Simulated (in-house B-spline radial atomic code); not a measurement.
Rf IV (Rf3+): [Xe] 4f14 5d10 5f13 5g1 6s2 6p5 7s2 (an excited or competing configuration)

Computed with a B-spline radial code for spherical atoms: Dirac-Hartree-Fock, average of configuration, Fermi nucleus of rms radius 5.95324 fm.

Effective charges: Z_r = [3n² - l(l+1)]/(2<r>) from the radius, Z_e = n√(-2ε) from the energy, and Slater's rules. Values are occupation-weighted means over j. An effective charge above Z reflects the relativistic contraction of the inner shells.

| shell | electrons | ε (eV) | <r> (bohr) | Z_r | Z_e | Slater |
| --- | --- | --- | --- | --- | --- | --- |
| 1s | 2 | -158120 | 0.01124 | 133.40 | 107.80 | 103.70 |
| 2s | 2 | -31278 | 0.04624 | 129.76 | 95.89 | 99.85 |
| 2p | 6 | -25486 | 0.04466 | 111.95 | 86.56 | 99.85 |
| 3s | 2 | -8329.5 | 0.1213 | 111.28 | 74.23 | 92.75 |
| 3p | 6 | -6721 | 0.1273 | 98.20 | 66.68 | 92.75 |
| 3d | 10 | -5252 | 0.1188 | 88.37 | 58.94 | 82.85 |
| 4s | 2 | -2358.2 | 0.2611 | 91.90 | 52.66 | 76.25 |
| 4p | 6 | -1820.4 | 0.2837 | 81.07 | 46.27 | 76.25 |
| 4d | 10 | -1271.5 | 0.2962 | 70.89 | 38.67 | 64.85 |
| 4f | 14 | -779.58 | 0.2851 | 63.14 | 30.28 | 53.45 |
| 5s | 2 | -615.67 | 0.5294 | 70.83 | 33.63 | 46.35 |
| 5p | 6 | -436.67 | 0.5972 | 61.12 | 28.33 | 46.35 |
| 5d | 10 | -243.85 | 0.6906 | 49.96 | 21.17 | 32.85 |
| 6s | 2 | -136.24 | 1.127 | 47.93 | 18.99 | 14.70 |
| 6p | 5 | -87.248 | 1.368 | 38.74 | 15.19 | 14.70 |
| 5f | 13 | -75.561 | 0.8949 | 35.20 | 11.78 | 21.80 |
| 7s | 2 | -38.075 | 2.538 | 28.96 | 11.71 | 5.70 |
| 5g | 1 | -8.787 | 6.719 | 4.09 | 4.02 | - |

The least bound orbital is 5g7/2 at -8.786 eV, and it is also the most diffuse (<r> = 6.721 bohr). The part-filled 6p shell lies below the filled 7s shell in orbital energy.

Spin-orbit splittings of the orbital energies (j = l + 1/2 above j = l - 1/2 when positive): 2p 7198 eV, 3p 1725 eV, 3d 318.3 eV, 4p 481.4 eV, 4d 83.74 eV, 4f 23.51 eV, 5p 127.7 eV, 5d 19.22 eV, 6p 24.81 eV, 5f 3.247 eV, 5g -0.001407 eV.

For the 1s electron the small component carries 17.1 % of the norm, the zero-frequency Breit interaction raises the level by 794 eV, self-energy by 590.1 eV, and vacuum polarisation lowers it by 179.7 eV.

Time and hardware: the run behind this took 3.8 s of wall time on one thread (processor not recorded).
